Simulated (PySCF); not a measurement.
C₈H₆F₂O.
Cartesian coordinates in Å at the PBE0-D3(BJ)/def2-SVP level; atoms count from 1:
```xyz
17
C8H6F2O angstrom
O     -2.3627   -2.5183   -0.3968
C     -2.4721   -1.3441   -0.1507
C     -1.3311   -0.4112   -0.0124
C     -1.5484    0.9343    0.2882
C     -0.4661    1.8054    0.4165
C      0.8294    1.3318    0.2415
C      1.0518   -0.0190   -0.0621
C      2.4566   -0.5118   -0.2483
F      3.1860   -0.2812    0.8667
F      3.0597    0.1567   -1.2587
C     -0.0246   -0.8851   -0.1864
H     -3.4786   -0.8730   -0.0091
H     -2.5711    1.2990    0.4228
H     -0.6351    2.8577    0.6543
H      1.6822    2.0074    0.3402
H      2.4941   -1.5914   -0.4742
H      0.1143   -1.9443   -0.4205
```

Jobs on this species (17 atoms, 80 electrons) with PySCF (density fitting). Hardware of each: Intel Xeon Platinum 8488C, one thread (shared host). The host was shared with other jobs, so the times are rough. Peak memory is the resident size of the whole Python process, interpreter and libraries included.

```csv
level and settings,work,basis functions,SCF cycles,wall time,peak memory
"PBE0-D3(BJ)/def2-SVP, grid level 1",geometry optimisation from a GFN2-xTB start shaken at random,184,?,?,?
"PBE0/pcSseg-1, IEF-PCM dichloromethane","shieldings, ring-centre shieldings",217,14,37 s,1.0 GiB
"PBE0/pcSseg-1, IEF-PCM chloroform","shieldings, ring-centre shieldings, charges and field gradients",217,14,42 s,1.1 GiB
```

Fill in the missing figures.

- PBE0-D3(BJ)/def2-SVP, grid level 1; geometry optimisation from a GFN2-xTB start shaken at random: 3.7 min, 0.78 GiB, 107 SCF cycles

What do all jobs in the table cost together?

About 5.0 min; the longest takes about 74 % of that, and about 6 times as long as the shortest.
